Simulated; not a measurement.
Input (B3LYP-D3(BJ)/def2-TZVP):

Input:
```yaml
crystal:
  periodic: [false, false, false]
  atoms:
    - {symbol: Se, position_ang: [-0.01780071, 0.67662434, 0.00274534]}
    - {symbol: H, position_ang: [-1.02397814, -0.34958394, -0.01069830]}
    - {symbol: H, position_ang: [1.03232559, -0.30475210, -0.01685042]}
basis:
  gaussian:
    orbitals: def2-TZVP
hamiltonian:
  xc: b3lyp
  dispersion: d3bj
relax: {f_tol: 0.002, max_steps: 150}
```

End of the output:

```
reference -65383.22565765 eV, -2402.7892245765 hartree; 18, 18 occupied and 42, 42 virtual orbitals, 497 factors
relax step   3: F+E_penalty+E_count = -65383.26900958 eV  Δ(F+E_penalty+E_count) = -1.212e-3 eV  max|allowed force component| = 2.274e-2 eV/Å  Δτ_max = 0.0081 Å  (30 SCF iters, accepted)
these checks for a lower state are left out or cut short: starts, cluster_reference, orbital_swaps, neighbouring_geometries, increment
integrals: 0.01 GiB planned
497 factors; their error is unknown
mean field: 0.13 GiB planned
mean field -65383.22555641 eV, -2402.7892208559 hartree, gradient 7.5e-6 eV, S^2 0.000000; 0 other end points of the search recorded, 0 dependent functions left out
the calculation of the forces begins
reference -65383.22572783 eV, -2402.7892271557 hartree; 18, 18 occupied and 42, 42 virtual orbitals, 497 factors
relax step   4: F+E_penalty+E_count = -65383.26907426 eV  Δ(F+E_penalty+E_count) = -6.468e-5 eV  max|allowed force component| = 5.181e-3 eV/Å  Δτ_max = 0.0036 Å  (30 SCF iters, accepted)
these checks for a lower state are left out or cut short: starts, cluster_reference, orbital_swaps, neighbouring_geometries, increment
integrals: 0.01 GiB planned
497 factors; their error is unknown
mean field: 0.13 GiB planned
mean field -65383.22555858 eV, -2402.7892209357 hartree, gradient 7.5e-6 eV, S^2 0.000000; 0 other end points of the search recorded, 0 dependent functions left out
the calculation of the forces begins
reference -65383.22572999 eV, -2402.7892272352 hartree; 18, 18 occupied and 42, 42 virtual orbitals, 497 factors
relax step   5: F+E_penalty+E_count = -65383.26907747 eV  Δ(F+E_penalty+E_count) = -3.214e-6 eV  max|allowed force component| = 1.024e-5 eV/Å  Δτ_max = 0.0007 Å  (30 SCF iters, accepted)
integrals: 0.01 GiB planned
497 factors; their error is unknown
mean field: 0.13 GiB planned
mean field evaluation 64: about -65383.2255 eV, gradient 6.3e-2 eV
mean field -65383.22555858 eV, -2402.7892209357 hartree, gradient 7.5e-6 eV, S^2 0.000000; 1 other end points of the search recorded, 0 dependent functions left out
the calculation of the forces begins
reference -65383.22572999 eV, -2402.7892272352 hartree; 18, 18 occupied and 42, 42 virtual orbitals, 497 factors
Total energy: -65383.26924889 eV, -2402.7908265250 hartree
Atom 0 at    -0.018077     0.692509     0.003007 Å, force     0.000000    -0.000009    -0.000000 eV/Å
Atom 1 at    -1.046785    -0.358062    -0.010761 Å, force     0.000010     0.000005     0.000000 eV/Å
Atom 2 at     1.055409    -0.312158    -0.017049 Å, force    -0.000010     0.000004     0.000000 eV/Å
Dipole moment:     0.003259    -0.149587    -0.002462 e Å
```
